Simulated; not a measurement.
# Isomers

Structures of C$_{2}$H$_{5}$BO, closed shell, relaxed at PBE0-D4/def2-TZVP (vibrations not checked; lower isomers may exist, and structures with a doubtful reference or unclear bonds are left out). Program: an electronic-structure code. Basis: def2-TZVPP. Cores are frozen in the correlated methods. B3LYP uses VWN-RPA correlation.

(1) Rank them by CCSD(T) energy, lowest first, and give each one's height above the lowest. Links in brackets join atoms within 1.22 times the sum of their covalent radii (1.1 for two metals). (To be estimated.)
A.
C₂H₅BO ([BH2][O][CH][CH2])
```
9
angstrom
B -0.2207 1.7976 -0.2542
O 0.0927 0.5304 -0.5982
C -0.0030 -0.5066 0.2852
C 0.3080 -1.7418 -0.0636
H -0.1008 2.6283 -1.1027
H -0.5978 2.0369 0.8602
H -0.3502 -0.2296 1.2777
H 0.2216 -2.5406 0.6594
H 0.6501 -1.9745 -1.0640
```
B.
C₂H₅BO ([BH2][C]([CH2])[OH])
```
9
angstrom
B 0.2297 1.2446 0.1262
C -0.1026 -0.2524 0.1529
C 0.0804 -1.0015 -0.9479
O -0.5857 -0.8544 1.2790
H 0.6501 1.7380 -0.8748
H 0.0678 1.9176 1.1073
H -0.1433 -2.0633 -0.9671
H 0.4624 -0.5374 -1.8456
H -0.6588 -0.1912 1.9699
```
C.
C₂H₅BO ([OH][CH]1[BH][CH2]1)
```
9
angstrom
B -0.1647 0.7910 -0.1736
C -0.2032 -0.2125 0.9753
C 0.3263 -0.6337 -0.4072
O 1.6755 -0.9086 -0.6395
H -0.2143 1.9245 -0.5116
H 1.8781 -1.7615 -0.2434
H 0.5245 0.0412 1.7492
H -1.0617 -0.7482 1.3649
H -0.3761 -1.3086 -0.9037
```
D.
C₂H₅BO ([CH3][BH][C][OH])
```
9
angstrom
C -0.9885 0.6389 -0.8646
C 0.9860 -0.3600 0.7260
B -0.0517 -0.4341 -0.1897
O 2.0385 -0.4335 1.4277
H -0.9186 0.5683 -1.9534
H -2.0344 0.4572 -0.6029
H -0.7402 1.6614 -0.5773
H -0.1455 -1.6329 -0.3605
H 1.8410 -0.5222 2.3776
```

(2) Do PBE-D4, r2SCAN-D4, PBE0-D4, B3LYP-D4, wB97M-V, HF, MP2 give the same order? (A judgement: the text doesn't fix the answer.)

No T1 diagnostic of these runs exceeds 0.019. The restricted Hartree–Fock reference is unstable towards an unrestricted one at one or more of these structures.

For scale, one of the runs: CCSD(T)/def2-TZVPP, 194 basis functions, launched by `dft run in.yaml --threads 2 --pin off --events-out ev --progress --plain --max-ram 4352MiB`. The run took 62 s on 2 CPU threads of an Arm Neoverse V2 (shared host), with 2.3 GiB of host memory at its peak.

Answers

(1) By the calculation: A (0.00 kcal/mol), B (27.04 kcal/mol), C (50.64 kcal/mol), D (56.59 kcal/mol). Heights count from the lowest.

(2) The calculation gives: All do.
